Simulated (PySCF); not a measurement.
A homologous series of growing length: silicon-germanium chain methyl/methyl. All species are isolated molecules in the gas phase. One relaxed conformer stands for each flexible species; it need not be the lowest. Strings in code marks are SMILES.

The S1–T1 gap (TDA) from two functionals at the same geometries (B3LYP-D3(BJ)/def2-SVP), both in PySCF: PBE-D3(BJ)/def2-TZVP and ωB97X-D3(BJ)/def2-TZVP. Excitations are Tamm–Dancoff values on a coarser integration grid. The basis has no diffuse functions, so Rydberg states are missing or too high.

```json
[
 {"species": "n = 1 (`C[SiH2][GeH2][CH3]` (C–Si–Ge–C torsion 179°))", "PBE-D3(BJ)/def2-TZVP (eV)": "0.62"},
 {"species": "n = 2 (`C[SiH2][GeH2][SiH2][GeH2][CH3]`)", "PBE-D3(BJ)/def2-TZVP (eV)": "0.84"},
 {"species": "n = 3 (`C[SiH2][GeH2][SiH2][GeH2][SiH2][GeH2][CH3]`)", "PBE-D3(BJ)/def2-TZVP (eV)": "0.77"},
 {"species": "n = 4 (`C[SiH2][GeH2][SiH2][GeH2][SiH2][GeH2][SiH2][GeH2][CH3]`)", "PBE-D3(BJ)/def2-TZVP (eV)": "0.63"}
]
```

Q: What does ωB97X-D3(BJ)/def2-TZVP give for each?

A: 
- n = 1 (`C[SiH2][GeH2][CH3]` (C–Si–Ge–C torsion 179°)): 0.74
- n = 2 (`C[SiH2][GeH2][SiH2][GeH2][CH3]`): 0.91
- n = 3 (`C[SiH2][GeH2][SiH2][GeH2][SiH2][GeH2][CH3]`): 0.82
- n = 4 (`C[SiH2][GeH2][SiH2][GeH2][SiH2][GeH2][SiH2][GeH2][CH3]`): 0.70
Over these rows, drawn at random from the members with no instability flagged (it was tested for open shells, ions and some series alone), PBE minus ωB97X-D3(BJ): mean -0.08 eV, from -0.13 eV to -0.05 eV.
